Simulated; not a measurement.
Reactions of `CO[SiH2]CCl`.

Calculated with an electronic-structure code (gas phase, PBE0-D4/def2-TZVP geometries, no zero-point term in ΔE). CBS: MP2 limit from def2 TZ/QZ plus the TZ coupled-cluster correction, frozen cores. This one scheme is used for every species, atoms too. For atomizations the MP2-based limit and the directly extrapolated one differ by several kJ/mol either way, and by 10 to 25 for some Ge, Se and Sn compounds, so smaller differences from it don't rank the levels. No spin–orbit coupling; open shells (•) take unrestricted orbitals. Spin–orbit coupling would lower the free atoms: a little for C, Cl, O, Si. Elements past krypton have def2 core potentials. Bonds to Ge, Te are less sure, by a few kJ/mol each and by 10 to 20 or more in all where they break to atoms, as the def2 sets lack core-valence functions. Scalar relativity is left out up to krypton. Each species was taken in one conformer, which may not be the lowest.

Order these by ΔE at CCSD(T)/CBS, lowest first. (Estimate.)
A. `CO[SiH2]CCl` → `[CH2][SiH2]OC`• + Cl•
B. `CO[SiH2]CCl` + `N[SiH]([SiH3])Cl` → `[SiH3][SiH2]CCl` + `CO[SiH](N)Cl`
C. `CO[SiH2]CCl` + `Cl[SiH2][NH][GeH3]` → `CO[SiH2][NH][GeH3]` + `ClC[SiH2]Cl`
D. `CO[SiH2]CCl` → 2 C• + Cl• + 7 H• + O• + Si•
E. `CO[SiH2]CCl` + `[SiH3][TeH]` → `[SiH3][Te]CCl` + `CO[SiH3]`
F. `CO[SiH2]CCl` → `[CH2]` (triplet) + `O[SiH2]CCl`
G. `CO[SiH2]CCl` + `[AlH2][CH2][AlH][GeH3]` → `[AlH2][CH2][SiH2]CCl` + `C[O][AlH][GeH3]`

G (-32.2 kJ/mol), B (-19.7 kJ/mol), C (0.0 kJ/mol), E (+43.8 kJ/mol), A (+352.4 kJ/mol), F (+377.0 kJ/mol), D (+4293.9 kJ/mol).

Largest T1 diagnostic: 0.013, for `C[O][AlH][GeH3]`.

Wall-clock times of runs on species here (3 to 14 atoms): PBE0-D4/def2-TZVP relaxation (16 runs), 2.4 s to 2.6 min each on 2 to 4 threads, plus one NVIDIA H100 GPU for one of the runs; PBE0-D4/def2-TZVP vibrational analysis (13 runs), 1.9 s to 8.9 min each on 2 to 4 threads. They ran on various AMD EPYC, Arm Neoverse and Intel Xeon processors (where recorded). Some hosts and some GPUs were shared with other jobs. The program was a development build.
